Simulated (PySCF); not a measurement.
Calculated NMR data

Computed data (PySCF 2.14.0 with density-fitted response routines): geometry from GFN2-xTB, NMR shieldings at PBE0/pcSseg-1/GIAO. One computed conformer, fast rotation and ring inversion assumed for equivalent nuclei, non-relativistic, isolated molecule.

Referencing at the same level of theory: TMS for ¹H, ¹³C. Splittings of carbon signals by F and P are missing where no couplings were computed. Where no couplings were computed, multiplicities follow the n + 1 count of equivalent neighbours, and m marks all less simple cases (inequivalent or close neighbours, rings, F or P nearby). Shifts are as computed. Against solution values, carbons near 30 ppm lie about +3 ppm off and those near 130 ppm about +5 ppm. Of 1211 compounds with measured shifts, 218 miss one by over three times the rms of a fit or turn the order of signals round; such compounds aren't used in these exercises.

**1.** SMILES C=C/C(C)=N\[C@@H]([SiH3])OC, C$_{6}$H$_{13}$NOSi. ¹H NMR (600 MHz, computed): δ 7.90 (m, 1H), 5.84 (m, 1H), 5.73 (m, 1H), 5.56 (q, 1H), 3.88 (d, 3H), 3.49 (s, 3H), 2.22 (s, 3H). ¹³C{¹H} NMR (computed): δ 161.9, 140.5, 128.0, 92.1, 58.9, 27.0.

**2.** `C1=C(F)C=C(F)C=C1`, C$_{6}$H$_{4}$F$_{2}$. ¹H NMR (600 MHz, computed): δ 7.62 (m, 1H), 7.13 (m, 2H), 7.09 (m, 1H). ¹³C{¹H} NMR (computed): δ 173.6, 136.4, 116.7, 109.9.

Time and hardware: of two timed runs behind this (PBE0/pcSseg-1 NMR shielding; inputs of 12 to 22 atoms), the shorter took 21 s of wall time and the longer 81 s, on one thread of Arm Neoverse N1 (where recorded). Some hosts were shared with other jobs.
